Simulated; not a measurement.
A nudged elastic band was laid between two geometries of C3H9FSSi (15 atoms, charge 0, multiplicity 1).

Theory: RKS PBE-D4/def2-SVP.

| Item | Value |
| --- | --- |
| movable images | 7 |
| climbing image | yes |
| spring | 5.0 eV/Å² |
| optimiser | quadratic models (default) |
| start path | IDPP |
| force threshold | 0.03 eV/Å |
| iteration limit | 60 |
| end points | relaxed |

Image 0:

```xyz
15
Properties=species:S:1:pos:R:3
C -2.021 1.197 -0.341
S -1.452 -0.226 0.644
C 0.183 -0.561 -0.138
C 0.648 -1.923 0.360
F 0.033 -0.627 -1.540
Si 1.444 0.848 0.236
H -1.840 0.993 -1.414
H -3.112 1.273 -0.169
H -1.540 2.149 -0.043
H 1.622 -2.184 -0.102
H -0.096 -2.697 0.081
H 0.768 -1.925 1.461
H 1.727 0.876 1.712
H 0.892 2.173 -0.204
H 2.723 0.585 -0.514
```

Image 8:

```xyz
15
Properties=species:S:1:pos:R:3
C -1.914 1.396 -0.142
S -1.354 -0.017 0.862
C 0.099 -0.588 -0.115
C 0.495 -1.956 0.425
F -0.268 -0.735 -1.470
Si 1.540 0.690 -0.054
H -1.297 2.303 0.008
H -1.919 1.106 -1.210
H -2.953 1.607 0.178
H 1.353 -2.357 -0.150
H -0.358 -2.659 0.327
H 0.784 -1.894 1.493
H 2.039 0.804 1.359
H 1.070 2.030 -0.541
H 2.661 0.219 -0.942
```

(1) What changes between the two ends?

(2) Give the energies along the band, and the barrier.

(3) What is the geometry of the highest image?

(4) What are the harmonic wavenumbers there?

Results:

(1) No bond is made or broken. The dihedral H7–C1–S2–C3 goes from 45 to -78°. The two ends are copies of one structure, up to a mirror image or an exchange of like atoms.

(2) The forces met the threshold. The highest image is number 4 of 0 to 8, 0.049 eV above the ends, which have the same energy within 2 meV. A vibrational analysis at the climbing image gives one clearly imaginary mode, 163i cm⁻¹: a first-order saddle point.

| image | path coordinate (Å) | energy (eV) | dihedral H7–C1–S2–C3 (°) |
| --- | --- | --- | --- |
| 0 | 0.00 | 0.000 | 45 |
| 1 | 0.40 | 0.004 | 34 |
| 2 | 0.80 | 0.020 | 20 |
| 3 | 1.20 | 0.040 | 5 |
| 4 | 1.59 | 0.049 | -10 |
| 5 | 2.13 | 0.035 | -31 |
| 6 | 2.66 | 0.014 | -49 |
| 7 | 3.19 | 0.003 | -65 |
| 8 | 3.72 | 0.000 | -78 |

(3) 
```xyz
15
Properties=species:S:1:pos:R:3
C -1.971 1.329 -0.213
S -1.335 -0.003 0.866
C 0.127 -0.581 -0.102
C 0.529 -1.940 0.454
F -0.225 -0.735 -1.457
Si 1.538 0.731 -0.011
H -1.239 1.549 -1.011
H -2.917 1.003 -0.685
H -2.147 2.241 0.387
H 1.406 -2.332 -0.101
H -0.312 -2.653 0.342
H 0.795 -1.869 1.527
H 2.015 0.838 1.410
H 1.028 2.061 -0.485
H 2.687 0.310 -0.891
```

(4) 163i, 93, 152, 180, 204, 212, 236, 316, 336, 399, 507, 606, 625, 705, 739, 856, 881, 902, 912, 925, 934, 1056, 1068, 1121, 1281, 1328, 1378, 1396, 1408, 1412, 2153, 2178, 2188, 2974, 2990, 3070, 3080, 3095, 3111 cm⁻¹.

The run took 3.3 min on 2 threads of Arm Neoverse V1 (shared host), peak memory 0.19 GiB.
